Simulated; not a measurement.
The numbers below are computed, except where a source is named.
Task: Spin polarisation of the 4f12 shell in neutral erbium. Start: [Xe] 4f(up 6, down 6) 6s2; electrons of 4f are moved from spin down to spin up, other shells keep equal spins. Level of theory: scalar-relativistic Kohn-Sham, PBE, spin-polarised, spherical densities, point nucleus (a radial shooting solver on a logarithmic mesh with Libxc functionals). Estimate the energy gained and the exchange splitting at a moment of 2 Bohr magnetons.

Result: At moment 2 the spin-polarisation energy is -0.755 eV and the 4f exchange splitting 1.509 eV, that is 0.754 eV per Bohr magneton; E = -I m^2/4 would give I = 0.755 eV.

Of two timed runs behind this, the shorter needed 0.33 s of wall time and the longer 0.52 s, on one thread (processor not recorded).
